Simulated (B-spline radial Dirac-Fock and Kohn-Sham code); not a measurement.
Compton profile of Es⁶³⁺

System: Es⁶³⁺ in the configuration [Ar] 3d10 4s2 4p6.

Input of the calculation (task.json; shells as n, l, electrons):

```json
{"items": [{
  "Z": 99,
  "q": 63,
  "cfg": [[1, 0, 2], [2, 0, 2], [2, 1, 6], [3, 0, 2], [3, 1, 6], [3, 2, 10], [4, 0, 2], [4, 1, 6]],
  "A": 252,
  "rrms": 5.8505,
  "do": ["scatter"],
  "s": [0.0, 0.05, 0.1, 0.15, 0.2, 0.25, 0.3, 0.35, 0.4, 0.45, 0.5, 0.6, 0.7, 0.8, 0.9, 1.0, 1.1, 1.2, 1.4, 1.6, 1.8, 2.0, 2.5, 3.0, 3.5, 4.0, 5.0, 6.0],
  "pz": [0, 0.1, 0.2, 0.3, 0.4, 0.5, 0.6, 0.8, 1.0, 1.2, 1.4, 1.6, 1.8, 2.0, 2.5, 3.0, 4.0, 5.0, 7.0, 10.0, 15.0, 20.0, 30.0, 40.0, 60.0, 100.0],
  "hv_scatter": [1000, 5000, 8047.8, 10000, 17479.3, 20000, 200000, 1000000]
}]}
```

Command: `python xray_run.py task.json out`

Calculated with a radial finite-basis atomic code, using the impulse approximation on configuration-average Dirac-Fock orbitals. pz is in atomic units of momentum; subshell profiles are per electron, for a selection of subshells; open shells are spread over both j values by their weights.

```csv
pz,J total,J 3p3/2,J 3d5/2,J 4p3/2
0,1.179,0.0335,0.0223,0.0600
0.6,1.176,0.0335,0.0223,0.0600
0.8,1.173,0.0335,0.0223,0.0599
1,1.170,0.0335,0.0223,0.0599
1.2,1.166,0.0335,0.0223,0.0599
1.4,1.161,0.0334,0.0223,0.0598
1.6,1.155,0.0334,0.0223,0.0597
1.8,1.149,0.0334,0.0223,0.0595
2,1.142,0.0334,0.0223,0.0593
2.5,1.120,0.0334,0.0223,0.0585
3,1.094,0.0333,0.0223,0.0572
4,1.029,0.0330,0.0223,0.0526
5,0.9512,0.0324,0.0223,0.0455
7,0.7866,0.0302,0.0222,0.0278
10,0.5998,0.0240,0.0214,0.00984
15,0.4255,0.0116,0.0176,0.00636
20,0.2843,0.00418,0.0120,0.00375
30,0.1269,0.00158,0.00390,0.000553
40,0.06599,0.00140,0.00108,0.000473
60,0.02319,0.000489,9.33e-05,0.000188
100,0.005806,4.27e-05,2.04e-06,1.63e-05
```

J(0) = 1.179. The 4p3/2 subshell gives the largest part, 20 %.

Mean momentum ⟨p⟩ by subshell (a.u.): 1s1/2 129, 2s1/2 45.9, 2p1/2 59.1, 2p3/2 45.2, 3s1/2 22.9, 3p1/2 27.1, 3p3/2 23.1, 3d3/2 27.5, 3d5/2 26.3, 4s1/2 14.0, 4p1/2 15.6, 4p3/2 14.1.
